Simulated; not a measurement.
Question: Species: Bk4+. Configuration: [Rn] 5f7 (the NIST ground configuration). All-electron calculation, scalar-relativistic Kohn-Sham, exchange-only LDA, spin-polarised, spherical densities, point nucleus; open shells are filled with parallel spins first (spin-orbit coupling, left out, can overturn this in heavy ions). Program: a radial shooting solver on a logarithmic mesh with Libxc functionals. Some entries of the table are withheld. Estimate them.

| orbital | occ. | eigenvalue (eV) | <r> (bohr) | <r^2> (bohr^2) |
|---|---|---|---|---|
| 1s down | 1 | -132317.9 | 0.01258 | 0.0002240 |
| 1s up | 1 | -132317.9 | 0.01258 | 0.0002240 |
| 2s up | 1 | -25289.88 | 0.05278 | 0.003325 |
| 2s down | 1 | -25289.82 | 0.05278 | 0.003325 |
| 2p up | 3 | -20578.26 | 0.05001 | 0.003070 |
| 2p down | 3 | -20578.21 | 0.05001 | 0.003070 |
| 3s up | 1 | -6525.213 | 0.1364 | 0.02133 |
| 3s down | 1 | -6524.268 | 0.1364 | 0.02133 |
| 3p up | 3 | -5235.186 | 0.1420 | 0.02342 |
| 3p down | 3 | -5234.198 | 0.1420 | 0.02342 |
| 3d up | 5 | -4212.700 | 0.1295 | 0.01959 |
| 3d down | 5 | -4211.899 | 0.1295 | 0.01959 |
| 4s up | 1 | -1744.999 | 0.2937 | 0.09734 |
| 4s down | 1 | -1744.291 | 0.2937 | 0.09735 |
| 4p up | 3 | -1324.934 | 0.3191 | 0.1155 |
| 4p down | 3 | -1324.273 | 0.3190 | 0.1155 |
| 4d up | 5 | -936.2863 | 0.3301 | 0.1252 |
| 4d down | 5 | -935.5536 | 0.3300 | 0.1251 |
| 4f up | 7 | -535.6515 | 0.3216 | 0.1204 |
| 4f down | 7 | -534.6322 | 0.3214 | 0.1202 |
| 5s up | 1 | -432.1708 | 0.6006 | 0.4032 |
| 5s down | 1 | -428.9076 | 0.5990 | 0.4010 |
| 5p up | 3 | -298.7742 | 0.6794 | 0.5180 |
| 5p down | 3 | -294.6893 | 0.6773 | 0.5148 |
| 5d up | 5 | -167.7546 | 0.7866 | 0.7018 |
| 5d down | 5 | -163.0063 | 0.7843 | 0.6983 |
| 6s up | 1 | -97.9375 | 1.290 | 1.853 |
| 6s down | 1 | -93.5450 | 1.303 | 1.894 |
| 6p up | 3 | -64.3994 | 1.569 | 2.753 |
| 6p down | 3 | -61.1065 | 1.600 | 2.864 |
| 5f up | 7 | (1) | 1.108 | 1.457 |
| 5f down | 0 | (2) | 1.132 | 1.537 |
| 6d up | 0 | -34.1951 | 2.158 | 5.241 |
| 6d down | 0 | -32.4655 | 2.231 | 5.599 |
| 7s up | 0 | -32.3857 | 2.801 | 8.689 |
| 7s down | 0 | -31.4287 | 2.858 | 9.044 |

Answer: 
(1) 5f up eigenvalue (eV): -47.9159
(2) 5f down eigenvalue (eV): -43.1775

Timing: the run behind this took 0.36 s of wall time on one thread (processor not recorded).
